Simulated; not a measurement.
Reaction (redistribution): `CN[SiH](C)N` + `F[SiH2][CH2][AlH2]` → `C[SiH](N)[CH2][AlH2]` + `CN[SiH2]F`

Computed with an electronic-structure code on PBE0-D4/def2-TZVP structures; ΔE is electronic, products minus reactants. CBS: MP2 limit from def2 TZ/QZ plus the TZ coupled-cluster correction, frozen cores. DFT in def2-TZVPP. Each species was taken in one conformer, which may not be the lowest.

`CN[SiH](C)N`:

Cartesian coordinates in Å:
```
C -1.695 1.153 -0.170
N -1.053 0.037 -0.828
Si 0.361 -0.755 -0.276
C 1.904 0.292 -0.140
N 0.056 -1.323 1.316
H -1.392 2.129 -0.572
H -2.786 1.085 -0.239
H -1.441 1.138 0.892
H -1.315 -0.084 -1.792
H 0.584 -1.805 -1.317
H 2.177 0.698 -1.117
H 1.752 1.131 0.545
H 2.753 -0.292 0.225
H 0.812 -1.466 1.966
H -0.717 -1.938 1.506
```

`F[SiH2][CH2][AlH2]`:

```xyz
10

F     2.502   -0.221   -1.236
Si    1.159   -0.704   -0.503
C     0.060    0.722   -0.116
Al   -1.624    0.313    0.786
H     0.490   -1.661   -1.421
H     1.576   -1.411    0.735
H     0.623    1.416    0.520
H    -0.178    1.226   -1.060
H    -1.690    0.325    2.370
H    -2.918   -0.005   -0.074
```

`C[SiH](N)[CH2][AlH2]`:

Z-matrix (Å, degrees):
```
C
Si 1 1.872
H 1 1.093 2 111.4
H 1 1.092 2 111.2 3 -121.0
H 1 1.097 2 111.2 3 120.0
N 2 1.724 1 108.7 3 -177.0
C 2 1.873 1 108.2 3 -52.6
H 2 1.491 1 110.2 3 68.3
H 6 1.008 2 120.8 1 62.6
H 6 1.007 2 119.5 1 -153.5
Al 7 1.942 2 111.7 1 -50.6
H 7 1.097 2 107.2 1 -171.2
H 7 1.096 2 109.9 1 71.7
H 11 1.593 7 119.4 2 -60.5
H 11 1.589 7 121.7 2 117.1
```

`CN[SiH2]F`:

Z-matrix (Å, degrees):
```
C
N 1 1.449
H 1 1.096 2 112.9
H 1 1.094 2 111.2 3 122.0
H 1 1.092 2 109.4 3 -119.7
Si 2 1.693 1 125.5 3 98.3
H 2 1.007 1 113.9 3 -65.7
F 6 1.606 2 114.8 1 -76.1
H 6 1.481 2 108.5 1 41.1
H 6 1.480 2 108.0 1 165.7
```

```json
{"level": "PBE", "ΔE (kcal/mol)": "-0.3"}
{"level": "MP2/def2-TZVPP", "ΔE (kcal/mol)": "-0.3"}
{"level": "CCSD(T)/def2-TZVPP", "ΔE (kcal/mol)": "-0.2"}
{"level": "SCS-MP2/def2-QZVPP", "ΔE (kcal/mol)": "-0.1"}
```

(1) What does CCSD(T)/CBS give? (Best estimate.)

Largest T1 diagnostic among the species: 0.011.

Answers

(1) The calculation gave: -0.2 kcal/mol. The listed levels differ from it by -0.1, -0.1, 0.0, 0.1 kcal/mol.

In def2-TZVPP, CCSD(T) changes the Hartree–Fock value by −1.0 kcal/mol (the triples alone add −0.2 kcal/mol) and MP2 changes it by −1.1 kcal/mol.

CCSD(T)/CBS has its own doubt, a few kJ/mol and more with outer-core shells, so smaller differences from it don't rank the levels.

Wall times of runs on species here (10 to 15 atoms): PBE0-D4/def2-TZVPP single point (4 runs), 3.2 to 4.5 s each on 2 to 4 threads; MP2/def2-QZVPP single point (4 runs), 23 to 49 s each on 2 to 4 threads; PBE0-D4/def2-TZVP relaxation (4 runs), 35 to 83 s each on 2 to 4 threads; PBE0-D4/def2-TZVP vibrational analysis (3 runs), 2.9 to 5 min each on 2 to 4 threads; CCSD(T)/def2-TZVPP single point (4 runs), 12 s to 19 min each on 2 to 4 threads, plus one NVIDIA H100 GPU for one of the runs. They ran on various AMD EPYC and Arm Neoverse processors (where recorded). Some hosts and some GPUs were shared, so the times are rough. The program was a development build.
